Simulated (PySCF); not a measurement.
PySCF job for 1,4-dioxane (C4H8O2) in its twist-boat form (D2, no centre of inversion), SMILES C1COCCO1, KT2/pcSseg-1. Geometry optimised at PBE0-D3(BJ)/def2-SVP. Only this conformer was computed; the real molecule takes the chair form.

```python
import numpy as np
from pyscf import gto, scf, dft
from pyscf.prop.nmr import rks as nmr

mol = gto.M(
    atom='''
    C    -0.67313228    1.12980853   -0.34632452
    C     0.67313208    1.12980866    0.34632452
    O     1.43992702    0.00000013    0.00000000
    C     0.67313228   -1.12980853   -0.34632452
    C    -0.67313208   -1.12980866    0.34632452
    O    -1.43992702   -0.00000013    0.00000000
    H    -1.24630249    2.02662333   -0.06121024
    H    -0.51911083    1.17383572   -1.44310293
    H     1.24630212    2.02662355    0.06121023
    H     0.51911061    1.17383582    1.44310292
    H     0.51911084   -1.17383572   -1.44310292
    H     1.24630249   -2.02662333   -0.06121023
    H    -1.24630212   -2.02662355    0.06121023
    H    -0.51911062   -1.17383581    1.44310292
    ''',
    basis='pcSseg-1',
    charge=0,
    spin=0,
    max_memory=1600,
    verbose=3,
)
mf = dft.RKS(mol, xc='kt2')
mf.grids.level = 3
mf.conv_tol = 1e-10
mf.max_cycle = 100
mf.kernel()
n = nmr.NMR(mf)
n.verbose = 2
n.max_cycle_cphf = 60
sigma = n.kernel()
print('atom   isotropic/ppm   span/ppm')
for i, s in enumerate(sigma):
    w = np.linalg.eigvalsh((s + s.T) / 2)
    print(f'{mol.atom_symbol(i):2s}{i + 1:3d} {w.mean():14.3f} {w[2] - w[0]:11.3f}')
```

Output:

```
converged SCF energy = -312.517073210073
atom   isotropic/ppm   span/ppm
C   1        116.989      60.930
C   2        116.989      60.930
O   3        306.349     114.330
C   4        116.989      60.930
C   5        116.989      60.930
O   6        306.349     114.330
H   7         27.497       8.931
H   8         26.695       9.146
H   9         27.497       8.931
H  10         26.695       9.146
H  11         26.695       9.146
H  12         27.497       8.931
H  13         27.497       8.931
H  14         26.695       9.146
```

The calculation finished and met its thresholds.
